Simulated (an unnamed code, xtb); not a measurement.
Two isomers of C4HF4N

We compare I, `N#C/C(F)=C\C(F)(F)F`, a singlet, with II, `N#C/C(=C/F)C(F)(F)F`, a singlet. Both are isolated molecules in the gas phase, relaxed with B3LYP/def2-SVP.

Question: Estimate E(II) − E(I) at the level CCSD(T)/def2-SVP + ΔMP2/def2-TZVPP.

Answer: Calculated at CCSD(T)/def2-SVP + ΔMP2/def2-TZVPP: E(II) − E(I) = −1.51 kcal/mol, so structure II lies lower.

How the difference moves with the method:

```json
{"level": "GFN2-xTB", "geometry": "GFN2-xTB", "E(II) − E(I) (kcal/mol)": "−1.72", "departure from the last row (kcal/mol)": "−0.21", "job, with rough time for the two": "optimisation"}
{"level": "HF/STO-3G", "geometry": "GFN2-xTB", "E(II) − E(I) (kcal/mol)": "−2.97", "departure from the last row (kcal/mol)": "−1.47", "job, with rough time for the two": "single point, 0.38 s"}
{"level": "r2SCAN-D4/def2-SVP", "geometry": "GFN2-xTB", "E(II) − E(I) (kcal/mol)": "−2.50", "departure from the last row (kcal/mol)": "−0.99", "job, with rough time for the two": "single point, 3.5 s"}
{"level": "B3LYP/def2-SVP", "geometry": "B3LYP/def2-SVP", "E(II) − E(I) (kcal/mol)": "−2.07", "departure from the last row (kcal/mol)": "−0.56", "job, with rough time for the two": "optimisation, 25 s"}
{"level": "HF/def2-SVP", "geometry": "B3LYP/def2-SVP", "E(II) − E(I) (kcal/mol)": "−4.06", "departure from the last row (kcal/mol)": "−2.55", "job, with rough time for the two": "part of the CCSD(T) run"}
{"level": "MP2/def2-SVP", "geometry": "B3LYP/def2-SVP", "E(II) − E(I) (kcal/mol)": "−2.78", "departure from the last row (kcal/mol)": "−1.27", "job, with rough time for the two": "part of the CCSD(T) run"}
{"level": "CCSD(T)/def2-SVP", "geometry": "B3LYP/def2-SVP", "E(II) − E(I) (kcal/mol)": "−2.82", "departure from the last row (kcal/mol)": "−1.31", "job, with rough time for the two": "single point"}
{"level": "CCSD(T)/def2-SVP + ΔMP2/def2-TZVPP", "geometry": "B3LYP/def2-SVP", "E(II) − E(I) (kcal/mol)": "−1.51", "departure from the last row (kcal/mol)": "", "job, with rough time for the two": "single point, 83 s"}
```

As drawn, both hold the same kinds of bond in the same numbers.

None of the levels shown reverses the order. The largest departure from CCSD(T)/def2-SVP + ΔMP2/def2-TZVPP is that of HF/def2-SVP, 2.55 kcal/mol. A small imaginary or near-zero mode remains, so no thermal terms are given. The last row adds to CCSD(T) the change of the MP2 difference between the two basis sets, here +1.31 kcal/mol.

The correlated steps freeze 9 core orbitals. Codes used: unnamed code, xtb 6.7.1; the last row on 4 threads of Arm Neoverse V1 on a shared host.

Wall-clock times with 10 atoms in the input: unnamed code (10 runs), 0.18 to 33 s each. They ran on 4 threads of Arm Neoverse V1. The machines were shared, so the times are rough. The unnamed code was a development build.
